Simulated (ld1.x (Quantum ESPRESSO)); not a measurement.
PBE ultrasoft dataset for iron, scalar-relativistic all-electron reference.

Fe, ultrasoft, made with ld1.x (Quantum ESPRESSO) 7.5 (PBE, scalar-relativistic). Core [Ar], reference 3d6 4s1.5 4p0.5. Waves: 4s (bound): rcut 1.95, rcutus 2.40 bohr; 4s channel at -0.1 Ry: rcut 1.95, rcutus 2.40 bohr; 4p (bound): rcut 2.90, rcutus 3.75 bohr; 4p channel at 3.45 Ry: rcut 2.90, rcutus 3.75 bohr; 3d (bound): rcut 1.45, rcutus 2.00 bohr; 3d channel at 2.65 Ry: rcut 1.45, rcutus 2.00 bohr. Local part: all-electron potential smoothed inside 3.00 bohr (lloc = -1). Core correction: none. Augmentation charge: PSQ, inside the norm-conserving radii.

Problem. Estimate the cutoffs (Ry, on a coarse ladder) from which the occupation-weighted sum of valence levels, in a spherical-Bessel basis at the reference potential, stays within 10 and 1 mRy of its value at 400 Ry.

Solution. 25 Ry and 40 Ry.

Problem. What does a ghost test show?

Solution. No extra level below or beside the all-electron valence levels (s, p, d, f tested).

Problem. Is the overlap operator S = 1 + Σ q|β⟩⟨β| positive definite (Bessel basis up to 400 Ry)?

Solution. Yes: its lowest eigenvalue is 0.40 (s channel).

Problem. Which valence shell sets the plane-wave cutoff?

Solution. 3d: its level needs 30 Ry to come within 1 mRy, against 6 Ry for 4s.

Problem. Tests: 3d6 4s2 4p0; 3d6 4s1 4p0; 3d6 4s0 4p0; 3d6.5 4s1.5 4p0; 3d7 4s1 4p0; 3d6 4s0 4p2; 3d5 4s2 4p0. Which has the largest error in its energy relative to the reference configuration, and how large is it?

Solution. 3d5 4s2 4p0, with -95 meV (all-electron minus pseudo) on +12.19 eV.

The run behind this took 1.2 s (wall time) on one thread (processor not recorded).
